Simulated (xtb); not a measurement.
xtb input:

```bash
xtb mol.xyz --gfn 2 --ohess tight --chrg 0 --uhf 2
```
mol.xyz:
```
3

Si     0.20020525    -0.02457398     0.81549968
H      1.22993367    -0.34967630    -0.20715018
Cl    -1.36696368     0.36098262    -0.55063988
```

Question: Which total energy does the run end on?

Answer: -6.69946 Eh (GFN2-xTB).
